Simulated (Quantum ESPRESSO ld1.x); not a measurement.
Species: neutral americium. Configuration: [Rn] 5f7 7s2. Calculated with ld1.x of Quantum ESPRESSO 7.5: scalar-relativistic Kohn-Sham, PBEsol, spin-unpolarised, spherical densities, point nucleus.

Unscreened Slater integrals over Kohn-Sham orbitals (hartree).

F0(5f,5f): 0.68031
F2(5f,5f): 0.32744
F4(5f,5f): 0.21068
F6(5f,5f): 0.15361
F0(5f,7s): 0.28243
G3(5f,7s): 0.018242
F0(5f,6p): 0.56808
F2(5f,6p): 0.25485
G2(5f,6p): 0.18007
G4(5f,6p): 0.12987
F0(5f,6s): 0.65720
G3(5f,6s): 0.21189
F0(5f,5d): 0.82476
F2(5f,5d): 0.37750
F4(5f,5d): 0.24010
G1(5f,5d): 0.44132
G3(5f,5d): 0.27164
G5(5f,5d): 0.19348
F0(7s,7s): 0.22274
F0(7s,6p): 0.27680
G1(7s,6p): 0.025565
F0(7s,6s): 0.28253
G0(7s,6s): 0.0094357
F0(7s,5d): 0.29118
G2(7s,5d): 0.0079527
F0(6p,6p): 0.51631
F2(6p,6p): 0.28084
F0(6p,6s): 0.56887
G1(6p,6s): 0.34838
F0(6p,5d): 0.63462
F2(6p,5d): 0.20535
G1(6p,5d): 0.058999
G3(6p,5d): 0.056265
F0(6s,6s): 0.64928
F0(6s,5d): 0.76617
G2(6s,5d): 0.13162
F0(5d,5d): 1.0902
F2(5d,5d): 0.57694
F4(5d,5d): 0.39319

Derived for the open shells (J is the average intra-shell exchange parameter used in DFT+U). 5f: F4/F2 = 0.643, F6/F2 = 0.469, J = (286 F2 + 195 F4 + 250 F6)/6435 = 0.02690 hartree.

Cost: the run behind this took 1.2 s (wall time) on one thread (processor not recorded).
